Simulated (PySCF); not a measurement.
Compound: C6H7BF2.
Numbering: `[CH2:1]=[CH:2][C:3]1=[C:4]([B:5]([F:6])[F:7])[CH2:8][CH2:9]1` (hydrogens: H10, H11 on C1; H12 on C2; H13, H14 on C8; H15, H16 on C9)

Method: PySCF, PBE0-D3(BJ)/def2-SVP geometry optimisation, gas phase.

(1) List the bond lengths, angles and torsions at this level.

Answers

(1) 
```json
{"bond": "C1=C2", "length (pm)": "134.2", "order": "double"}
{"bond": "C2–C3", "length (pm)": "144.4", "order": "single"}
{"bond": "C3=C4", "length (pm)": "136.5", "order": "double"}
{"bond": "C4–B5", "length (pm)": "153.4", "order": "single"}
{"bond": "B5–F6, B5–F7", "length (pm)": "132.4", "order": "single"}
{"bond": "C4–C8", "length (pm)": "151.6", "order": "single"}
{"bond": "C8–C9", "length (pm)": "155.5", "order": "single"}
{"bond": "C3–C9", "length (pm)": "150.9", "order": "single"}
{"bond": "C1–H10", "length (pm)": "109.4", "order": "single"}
{"bond": "C1–H11", "length (pm)": "109.2", "order": "single"}
{"bond": "C2–H12", "length (pm)": "109.5", "order": "single"}
{"bond": "C8–H13, C8–H14", "length (pm)": "110.2", "order": "single"}
{"bond": "C9–H15, C9–H16", "length (pm)": "110.2", "order": "single"}
```

Bonds in one row agree within 1 pm and their mean is given. Orders are formal, as drawn. A selection of angles:
```json
{"angle": "C1–C2–C3", "degrees": "123.3"}
{"angle": "C2–C3–C4", "degrees": "133.3"}
{"angle": "C2–C3–C9", "degrees": "132.4"}
{"angle": "C4–C3–C9", "degrees": "94.3"}
{"angle": "C3–C4–B5", "degrees": "131.7"}
{"angle": "C3–C4–C8", "degrees": "92.9"}
{"angle": "B5–C4–C8", "degrees": "135.3"}
{"angle": "C4–B5–F6", "degrees": "121.3"}
{"angle": "F6–B5–F7", "degrees": "116.5"}
{"angle": "C4–C8–C9", "degrees": "86.7"}
{"angle": "C3–C9–C8", "degrees": "86.0"}
```

Dihedral angles: C1–C2–C3–C4 -179° (antiperiplanar); C2–C3–C4–B5 1° (synperiplanar); C3–C4–B5–F6 -2° (synperiplanar); C3–C4–C8–C9 0° (synperiplanar); C4–C8–C9–C3 0° (synperiplanar); C2–C3–C9–C8 180° (antiperiplanar). The mirror-image conformer, all signs reversed, is as good.

The 4-membered ring C3–C4–C8–C9 has internal angles of 86.0° to 94.3°; it is planar, 0.00 Å rms from its mean plane, widest ring torsion 0°. Of the pairs four or more bonds apart, F6···H12 is among the closest relative to their van der Waals radii: 2.63 Å, 99 % of the sum of Bondi's values. The 6 C–C bonds span 1.342 Å (C1=C2, drawn double) to 1.555 Å (C8–C9, drawn single), a spread of 0.213 Å. The 9 heavy atoms lie in one plane (0.015 Å rms). B5 (three-coordinate boron) is planar (angles 122.1°, 121.3° and 116.5°, sum 360.0°, 0.00 Å off the plane of its three neighbours).

Point group: near Cs, missed by 0.08 Å at most; the miss may be what the optimiser left on a soft mode. No PBE0-D3(BJ)/def2-SVP frequencies stand behind this structure, so it isn't proved a minimum. One conformer, not necessarily the lowest.

Time: 2.3 min wall. Hardware: an x86-64 server with one thread (shared host). That covers the optimisation of the geometry.
